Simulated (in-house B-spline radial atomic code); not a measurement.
Ionisation energies with and without relativity, with size and susceptibility from the Dirac run. Dirac energy differences include first-order Breit, QED and recoil terms. NIST's values go from ground level to ground level; the uncertainty of those that are theory runs from under 0.1 % in few-electron ions to several per cent in heavy many-electron ones. Computed with a radial B-spline atomic code at the basis-set limit: non-relativistic Hartree-Fock and Dirac-Hartree-Fock, averages of the configuration (point nuclei without relativity, finite nuclei with it).

```tsv
ion	configuration	configuration after	ionisation non-relativistic (eV)	ionisation Dirac Breit and QED (eV)	tabulated value (eV)	tabulated kind	radius at density 0.001 (bohr)	diamagnetic susceptibility (10⁻⁶ cm³/mol)
C2+	[He] 2s2	[He] 2s1	45.78	45.80	47.88778	measured	2.805	-3.6569
Pd2+	[Kr] 4d8	[Kr] 4d7	33.01	32.50	32.93	semi-empirical	3.313	-23.807
Sn2+	[Kr] 4d10 5s2	[Kr] 4d10 5s1	27.44	28.52	30.506	measured	3.751	-27.59
Sb2+	[Kr] 4d10 5s2 5p1	[Kr] 4d10 5s2	?	?	?	measured	?	?
I2+	[Kr] 4d10 5s2 5p3	[Kr] 4d10 5s2 5p2	28.38	28.53	29.57	measured	3.938	-33.456
Xe2+	[Kr] 4d10 5s2 5p4	[Kr] 4d10 5s2 5p3	30.67	30.84	31.05	semi-empirical	3.886	-34.281
Pm2+	[Xe] 4f5	[Xe] 4f4	22.73	19.23	22.44	semi-empirical	3.537	-32.531
Au2+	[Xe] 4f14 5d9	[Xe] 4f14 5d8	?	?	?	tabulated theory	?	?
At2+	[Xe] 4f14 5d10 6s2 6p3	[Xe] 4f14 5d10 6s2 6p2	26.46	27.08	26.58	semi-empirical	4.059	-43.429
Pu2+	[Rn] 5f6	[Rn] 5f5	24.71	18.26	21.1	semi-empirical	3.731	-44.876
Cf2+	[Rn] 5f10	[Rn] 5f9	?	?	?	semi-empirical	?	?
No2+	[Rn] 5f14	[Rn] 5f13	34.58	24.85	25.8	semi-empirical	3.411	-40.132
Rf2+	[Rn] 5f14 7s2	[Rn] 5f14 7s1	18.77	22.14	23.84	tabulated theory	4.34	-49.259
```

Problem. Fill in the row of Sb2+.

Solution. ionisation non-relativistic (eV): 23.92; ionisation Dirac Breit and QED (eV): 24.04; tabulated value (eV): 25.3235; radius at density 0.001 (bohr): 3.927; diamagnetic susceptibility (10⁻⁶ cm³/mol): -30.346.

Problem. Fill in the row of Au2+.

Solution. ionisation non-relativistic (eV): 33.31; ionisation Dirac Breit and QED (eV): 32.09; tabulated value (eV): 30; radius at density 0.001 (bohr): 3.464; diamagnetic susceptibility (10⁻⁶ cm³/mol): -33.095.

Problem. Fill in the row of Cf2+.

Solution. ionisation non-relativistic (eV): 29.79; ionisation Dirac Breit and QED (eV): 21.80; tabulated value (eV): 22.4; radius at density 0.001 (bohr): 3.554; diamagnetic susceptibility (10⁻⁶ cm³/mol): -42.427.

Cost: 52 timed runs behind this took 0.02 to 3.3 s of wall time each (median 0.28 s), on one thread (processor not recorded).
